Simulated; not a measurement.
The numbers below are computed, except where a source is named.
Ba20+, configuration [Ar] 3d10 4s1.5 4p6 5p0.5 (fractional occupations, a model configuration).

Code: a radial shooting solver on a logarithmic mesh with Libxc functionals. Model: scalar-relativistic Kohn-Sham, LDA (Slater exchange, VWN5 correlation), spin-polarised, spherical densities, point nucleus; open shells are filled with parallel spins first (spin-orbit coupling, left out, can overturn this in heavy ions).

Energy parts (hartree):
part                       energy
total                  -7958.2660
kinetic                 8409.4086
electron-nucleus      -18534.1576
Hartree                 2337.7343
exchange-correlation    -171.2512

Orbitals (lengths in bohr, moments of r in powers of bohr; <r^-3> diverges for s and p1/2):
orbital,occ.,eigenvalue (hartree),<r^2>,<r^-3>
1s up,1,-1388.259,0.0008898,-
1s down,1,-1388.243,0.0008898,-
2s up,1,-236.5909,0.01420,-
2s down,1,-236.5803,0.01420,-
2p up,3,-214.3969,0.01128,7028
2p down,3,-214.3856,0.01128,7028
3s up,1,-64.98388,0.09605,-
3s down,1,-64.96838,0.09602,-
3p up,3,-57.86568,0.09558,1410
3p down,3,-57.84960,0.09554,1411
3d up,5,-47.63435,0.08114,195.6
3d down,5,-47.61919,0.08109,195.7
4s up,1,-26.14871,0.4343,-
4s down,0.5,-26.09711,0.4340,-
4p up,3,-23.62564,0.4664,376.6
4p down,3,-23.57375,0.4661,376.8
5p up,0.5,-12.85964,1.518,146.5
5p down,0,-12.77359,1.518,147.0

The highest occupied level is 5p up at -349.93 eV. The density falls to 0.001 e/bohr^3 at r = 1.96 bohr. Summed over all electrons, <r^2> = 5.882 bohr^2, which gives a Langevin (diamagnetic) susceptibility term of -4.66 x 10^-6 cm^3/mol.

Timing: the calculation behind this took 0.19 s of wall time on one thread (processor not recorded).
